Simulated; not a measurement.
Pulling on the Ge6–H7 bond in CH6BeGe (SMILES [CH3][Be][GeH3]) (multiplicity 1 held, fragments rigid). Energies count from the point at 1.546 Å.
Geometry at that point (charge 0, multiplicity 1):
| atom | x (Å) | y (Å) | z (Å) |
|---|---|---|---|
| Be | -0.1838 | 1.0492 | -0.7546 |
| C | -0.4193 | 2.3926 | -1.7208 |
| H | -1.2268 | 3.0309 | -1.3459 |
| H | -0.6826 | 2.1178 | -2.7481 |
| H | 0.4784 | 3.0178 | -1.7796 |
| Ge | 0.1264 | -0.7213 | 0.5188 |
| H | 0.9812 | -1.8178 | -0.1578 |
| H | 0.8479 | -0.3987 | 1.8478 |
| H | -1.1919 | -1.4196 | 0.9253 |

Restricted levels (R-, RO-) in cc, def2 and unpolarised 6-31G sets keep to the state of the molecule at rest. U- levels take the lowest unrestricted solution at each point, which mixes spins at long bonds. Active spaces are followed from a long bond inwards. Curves can end on different states.

Frozen-core correlation. Filled d and f shells under p-block atoms count as core.

Programs: an electronic-structure code with Gaussian orbitals.

```csv
level,energy at R = 4.948 Å (kcal/mol)
R-MP2/cc-pVDZ,109.86
R-SCS-MP2/cc-pVDZ,100.93
U-SCS-MP2/cc-pVDZ,78.93
R-CCSD(T)/cc-pVDZ,68.37
U-CCSD(T)/cc-pVDZ,79.28
"SC-NEVPT2 on CASSCF(2,2)/cc-pVDZ",?
"FIC-NEVPT4(SD) on CASSCF(2,2)/cc-pVDZ",78.83
"FIC-MRCISD on CASSCF(2,2)/cc-pVDZ",78.98
"FIC-MRCISD+Q on CASSCF(2,2)/cc-pVDZ",79.58
```

At this length restricted coupled cluster has broken down: the R-CCSD(T) value of 68.37 kcal/mol, well below the U-CCSD(T) and MRCI values, is a failure of the method and not the bond's true energy.

What belongs in the gaps?


- SC-NEVPT2 on CASSCF(2,2)/cc-pVDZ, energy at R = 4.948 Å (kcal/mol): 76.41

Doubts at one or more of the structures used: a restricted determinant that unrestricted orbitals would lower (R-MP2/cc-pVDZ, R-SCS-MP2/cc-pVDZ, R-CCSD(T)/cc-pVDZ); a spin-contaminated determinant (U-SCS-MP2/cc-pVDZ, U-CCSD(T)/cc-pVDZ); other coupled-cluster roots lie near (R-CCSD(T)/cc-pVDZ); T1 above 0.05 (R-CCSD(T)/cc-pVDZ).
